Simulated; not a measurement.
The structure below was handed to an optimiser as a first guess. Al(OEt)2, ligands placed rigidly round Al1: bent 120.

```xyz
17

Al    -0.1637    -0.6513    -1.6559
O      1.2746    -0.6513    -0.8255
C      2.5057    -0.5954    -0.1568
C      3.0808     0.8133    -0.1904
H      2.3524    -0.9131     0.8802
H      3.1968    -1.2949    -0.6397
H      2.4149     1.5009     0.3260
H      4.0564     0.8318     0.2913
H      3.1858     1.1434    -1.2219
O     -1.6013    -0.6513    -0.8259
C     -2.7745    -0.6112    -0.0561
C     -2.7647     0.5752     0.8995
H     -3.6347    -0.5416    -0.7327
H     -2.8525    -1.5467     0.5113
H     -2.7483     1.5067     0.3406
H     -3.6497     0.5543     1.5279
H     -1.8780     0.5312     1.5281
```
Charge 0, spin multiplicity 2.

**Question.** Where does a relaxation with PBE0/def2-SVP, unrestricted take it?

**Answer.** After 38 energy evaluations the energy has fallen by 4.17 kcal/mol and the intended bonds are there, in a shape that is bent, 119°. The end point (C1): very flat minimum (lowest mode 18 cm⁻¹; its symmetry is not resolved).

Final distances Al1–O2 1.711 Å, Al1–O10 1.697 Å; angles at Al1 119°.

At the end point <S²> = 0.75. On the way the run lingered on a plateau 2.56 kcal/mol above its end. Bonds are judged by distance (1.2 times the sum of covalent radii, 1.32 for bridging hydrogen, 1.5 where pieces are held stiffly; atoms across a flat four-ring of two O, N, S or halogen bridges, and doubly bridged s-block atoms, are not joined).
